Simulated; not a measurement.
Pa2+, 89 electrons, occupied as [Rn] 5f1 6d1 7s1 (not the ground configuration). Calculated with a radial shooting solver on a logarithmic mesh with Libxc functionals: scalar-relativistic Kohn-Sham, r2SCAN, spin-unpolarised, spherical densities, finite nucleus; meta-GGA in the generalised Kohn-Sham scheme; Fermi nuclear charge, rms radius 5.6995 fm.

Unscreened Slater integrals over Kohn-Sham orbitals (cm^-1).

integral,value
"F0(7s,7s)",56637
"F0(7s,6d)",62931
"G2(7s,6d)",22122
"F0(7s,5f)",70290
"G3(7s,5f)",5625.1
"F0(7s,6p)",68226
"G1(7s,6p)",7180.7
"F0(6d,6d)",75059
"F2(6d,6d)",40052
"F4(6d,6d)",26840
"F0(6d,5f)",90442
"F2(6d,5f)",33250
"F4(6d,5f)",18613
"G1(6d,5f)",21612
"G3(6d,5f)",16047
"G5(6d,5f)",12060
"F0(6d,6p)",86692
"F2(6d,6p)",41619
"G1(6d,6p)",45095
"G3(6d,6p)",28451
"F0(5f,5f)",138910
"F2(5f,5f)",68545
"F4(5f,5f)",44397
"F6(5f,5f)",32441
"F0(5f,6p)",119220
"F2(5f,6p)",55799
"G2(5f,6p)",40412
"G4(5f,6p)",29399
"F0(6p,6p)",109210
"F2(6p,6p)",59889

Derived for the open shells (J is the average intra-shell exchange parameter used in DFT+U). 5f: F4/F2 = 0.648, F6/F2 = 0.473, J = (286 F2 + 195 F4 + 250 F6)/6435 = 5652 cm^-1. 6d: Racah B = F2/49 - 5 F4/441 = 513.1 cm^-1, C = 35 F4/441 = 2130 cm^-1, C/B = 4.15, F4/F2 = 0.670, J = (F2 + F4)/14 = 4778 cm^-1.

The run behind this took 0.17 s on one thread (processor not recorded).
